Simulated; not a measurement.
All-electron atom: Fl I in [Rn] 5f14 6d10 7s2 7p2 (a chosen configuration; the ground configuration is not known).

Method: Dirac Kohn-Sham, BLYP, spin-unpolarised, spherical densities, finite nucleus; open shells fill j = l - 1/2 first; Fermi nuclear charge, rms radius 6.1 fm (estimated from 0.836 A^(1/3) + 0.57 fm); computed with a radial shooting solver on a logarithmic mesh with Libxc functionals.

Energy parts (eV):
| part | energy |
|---|---|
| total | -1353714.95 |
| kinetic | 1973487.05 |
| electron-nucleus | -3786866.35 |
| Hartree | 479570.86 |
| exchange-correlation | -19906.51 |

Orbitals (lengths in bohr, moments of r in powers of bohr):
orbital  occ.  eigenvalue (eV)      <r^2>  small-component weight
1s1/2       2        -200930.8  0.0001322                2.15e-01
2s1/2       2        -41184.97   0.001869                5.35e-02
2p1/2       2        -40235.44   0.001187                5.44e-02
2p3/2       4        -28219.74   0.002335                4.04e-02
3s1/2       2        -11078.44    0.01242                1.88e-02
3p1/2       2        -10590.74    0.01077                1.90e-02
3p3/2       4        -7677.060    0.01674                1.48e-02
3d3/2       4        -6890.515    0.01222                1.47e-02
3d5/2       6        -6404.572    0.01373                1.39e-02
4s1/2       2        -3190.296    0.05586                7.37e-03
4p1/2       2        -2946.311    0.05390                7.32e-03
4p3/2       4        -2111.489    0.07781                5.71e-03
4d3/2       4        -1727.453    0.07359                5.48e-03
4d5/2       6        -1595.400    0.08030                5.15e-03
4f5/2       6        -1092.068    0.06831                4.80e-03
4f7/2       8        -1052.991    0.07124                4.66e-03
5s1/2       2        -840.5422     0.2147                2.82e-03
5p1/2       2        -729.6418     0.2214                2.72e-03
5p3/2       4        -487.4884     0.3156                2.06e-03
5d3/2       4        -324.8312     0.3532                1.82e-03
5d5/2       6        -291.0004     0.3857                1.69e-03
5f5/2       6         -98.1136     0.5153                1.26e-03
5f7/2       8         -90.7409     0.5401                1.21e-03
6s1/2       2        -157.8369     0.8744                8.64e-04
6p1/2       2        -116.7170     0.9877                7.69e-04
6p3/2       4         -64.1282      1.526                5.09e-04
6d3/2       4         -16.8777      2.582                3.08e-04
6d5/2       6         -12.6124      3.041                2.64e-04
7s1/2       2         -13.0503      5.583                1.37e-04
7p1/2       2          -4.8528      9.415                7.97e-05
7p3/2       0          -1.4323      23.73                2.83e-05

The highest occupied level is 7p1/2 at -4.853 eV. The electron density at the nucleus is 4.197e+07 e/bohr^3. Summed over all electrons, <r^2> = 84.21 bohr^2, which gives a Langevin (diamagnetic) susceptibility term of -66.7 x 10^-6 cm^3/mol.

The run behind this took 0.21 s of wall time on one thread (processor not recorded).
